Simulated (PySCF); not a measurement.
The numbers below are computed, except where a source is named.
## C2H11GeSi2

The system: C2H11GeSi2, a small molecule (built as: Si site whose three back bonds go to CH3, CH2SiH3, GeH3); neutral, doublet. The structure, one conformer, was relaxed in the gas phase by PBE0-D3(BJ)/def2-SVP. No frequency run checks that it is a minimum.

SMILES: C[Si]([GeH3])C[SiH3]

Coordinates in Å:
```
Si1    -0.485    0.609    0.893
C2      0.237    2.177    0.126
C3      0.869   -0.691    1.141
Si4     1.525   -1.432   -0.464
Ge5    -2.326   -0.239   -0.363
H6      0.635    1.975   -0.883
H7      1.060    2.569    0.744
H8     -0.529    2.963    0.038
H9      1.705   -0.229    1.694
H10     0.481   -1.513    1.767
H11     2.054   -0.357   -1.358
H12     2.627   -2.413   -0.207
H13     0.422   -2.140   -1.184
H14    -2.016   -0.383   -1.871
H15    -3.536    0.708   -0.228
H16    -2.742   -1.625    0.169
```

EPR values by unrestricted B3LYP, IGLO-III on C Si, def2-TZVP-core on Ge, pcH-1 on H (-core: s and p functions uncontracted, three tight s functions added).

**Question.** Predict g and the largest hyperfine couplings. Where does the spin sit?

**Answer.** g = 2.0013, 2.0039, 2.0049. The spin sits on Si1 (89 %, bonded to 2 C + 1 Ge) by Mulliken populations.
```json
{"atom": "Si1", "isotope": "29Si", "isotropic (MHz)": "-455.1", "dipolar, principal values (MHz)": "-155.6, 77.7, 77.9"}
{"atom": "H14", "isotope": "1H", "isotropic (MHz)": "76.2", "dipolar, principal values (MHz)": "-1.7, -0.6, 2.3"}
{"atom": "H6", "isotope": "1H", "isotropic (MHz)": "62.3", "dipolar, principal values (MHz)": "-3.7, 0.3, 3.4"}
{"atom": "Si4", "isotope": "29Si", "isotropic (MHz)": "-51.3", "dipolar, principal values (MHz)": "-8.4, 3.7, 4.7"}
{"atom": "Ge5", "isotope": "73Ge", "isotropic (MHz)": "-25.0", "dipolar, principal values (MHz)": "-4.7, 1.7, 3.0"}
{"atom": "C2", "isotope": "13C", "isotropic (MHz)": "17.6", "dipolar, principal values (MHz)": "-3.4, -3.1, 6.5"}
```

**Question.** How do the isotropic couplings move with BHandHLYP?

**Answer.** Si1 -455.1 to -489.2 MHz, H14 76.2 to 73.9 MHz, H6 62.3 to 61.4 MHz, Si4 -51.3 to -48.6 MHz.

Hyperfine couplings lack scalar relativity, which matters from Cu on.

Of two timed runs behind this (inputs of 16 atoms), the shorter took 2 min of wall time and the longer 2.3 min, on one thread of Intel Xeon 6975P-C. The hosts were shared, so the times are rough.
